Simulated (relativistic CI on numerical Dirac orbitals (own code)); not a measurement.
# Cubic crystal-field splitting of Md2+ by operator equivalents

Problem. Md2+ (5f13) sits in a cubic field with the Wybourne parameters B⁴₀ = 2740 and B⁶₀ = 680 cm⁻¹. Find the levels of its ground J multiplet, neglecting the mixing with the other J.

Working.
1. One f hole has the ground level ²F7/2 with g_J = 8/7 and the Stevens factors β = −2/1155 and γ = 4/27027.
2. Stevens form: B₄ = β B⁴₀/8 = -0.5931 and B₆ = γ B⁶₀/16 = 0.00629 cm⁻¹, in H = B₄(O₄⁰ + 5O₄⁴) + B₆(O₆⁰ − 21O₆⁴).
3. For J = 7/2 the eigenvalues are E(Γ6) = 840B₄ − 25200B₆ = -656.7, E(Γ7) = −1080B₄ − 15120B₆ = 545.4 and E(Γ8) = 120B₄ + 20160B₆ = 55.6 cm⁻¹.
4. Order and energies above the lowest: Γ6 0.0, Γ8 712.3, Γ7 1202.1 cm⁻¹. A Γ6 ground doublet has the isotropic |g| = 2.667.

Check. Diagonalising spin-orbit coupling (free-ion gap 15895 cm⁻¹, from a Dirac-Coulomb-Breit calculation) and field together in all 14 states gives Γ6 0.0, Γ8 694.3, Γ7 1201.7 cm⁻¹, with |g| = 2.667. The other multiplet starts at 16309 cm⁻¹; the differences from the hand values come from J mixing and grow with the ratio of the field to that gap.
